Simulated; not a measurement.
The structure below was handed to an optimiser as a first guess. TiBr4 (intended: SMILES [Br][Ti]([Br])([Br])[Br]), all coordinates scaled by 1.25.

```xyz
5

Ti     0.0000     0.0018     0.0024
Br     2.3155    -0.6764    -1.6610
Br     0.8691     0.4186     2.7589
Br    -1.2458     2.4466    -1.0100
Br    -1.9388    -2.1906    -0.0904
```
Charge 0, spin multiplicity 1.

**Question.** Where does a relaxation with PBE0/def2-TZVP, restricted take it?

**Answer.** After 6 energy evaluations the energy has fallen by 133.4 kcal/mol and the intended bonds are there. The end point (Td): minimum.

Final geometry:
```xyz
5

Ti     0.0000     0.0001     0.0001
Br     1.8313    -0.5348    -1.3142
Br     0.6892     0.3315     2.1867
Br    -0.9862     1.9373    -0.8007
Br    -1.5344    -1.7341    -0.0720
```

Bonds are judged by distance (1.2 times the sum of covalent radii, 1.32 for bridging hydrogen, 1.5 where pieces are held stiffly; atoms across a flat four-ring of two O, N, S or halogen bridges, and doubly bridged s-block atoms, are not joined).
